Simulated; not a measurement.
Consider the redistribution: `OB(O)OC[SiH3]` + `C=C[O][AlH2]` → `C=COB(O)O` + `[AlH2][O]C[SiH3]`.

Program: an electronic-structure code. Geometries: PBE0-D4/def2-TZVP. ΔE: electronic, gas phase. CCSD(T)/CBS is the MP2 limit (def2-TZVPP, def2-QZVPP) plus CCSD(T) − MP2 in def2-TZVPP, frozen cores. DFT in def2-TZVPP. B3LYP here is the variant with VWN-RPA as its local correlation; programs differ in this. One conformer a species, not always the lowest.

```json
{"level": "B3LYP", "ΔE (kJ/mol)": "-7.3"}
{"level": "MP2/def2-TZVPP", "ΔE (kJ/mol)": "-5.9"}
{"level": "SCS-MP2/def2-TZVPP", "ΔE (kJ/mol)": "-6.3"}
{"level": "MP2/def2-QZVPP", "ΔE (kJ/mol)": "-6.0"}
```

Q: What does CCSD(T)/CBS give? (An estimate is asked.)

A: The calculation gave: -6.6 kJ/mol. The listed levels differ from it by -0.7, 0.7, 0.3, 0.6 kJ/mol.

Largest T1 diagnostic among the species: 0.013.

CCSD(T)/CBS has its own doubt, a few kJ/mol and more with outer-core shells, so smaller differences from it don't rank the levels.

Wall-clock times of runs on species here: PBE0-D4/def2-TZVP vibrational analysis (3 runs), 2.1 to 3.6 min each. They ran on 2 to 4 threads of Arm Neoverse V1. Shared hosts; development build.
